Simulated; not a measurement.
Question: Coulomb parameter of the 4f shell of the gadolinium ion Gd3+ in the model configuration [Xe] 4f6 6s1, as a second difference U = [E(n + 0.5) + E(n - 0.5) - 2 E(n)] / (0.5)^2 with all orbitals relaxed. "Bare": the charge of the atom changes with n. "Screened": the 6s shell takes up the change at fixed total charge, which measures U(4f,4f) + U(6s,6s) - 2 U(4f,6s). All-electron calculation, scalar-relativistic Kohn-Sham, r2SCAN, spin-unpolarised, spherical densities, finite nucleus; meta-GGA in the generalised Kohn-Sham scheme; Fermi nuclear charge, rms radius 5.1569 fm. Program: a radial shooting solver on a logarithmic mesh with Libxc functionals. Estimate both.

Answer: U(bare) = 20.167 eV, U(screened by 6s) = 8.238 eV, against the Slater integral F0(4f,4f) = 31.287 eV with frozen orbitals.

Cost: 5 timed runs behind this needed 0.11 to 0.12 s of wall time each (median 0.11 s), on one thread (processor not recorded).
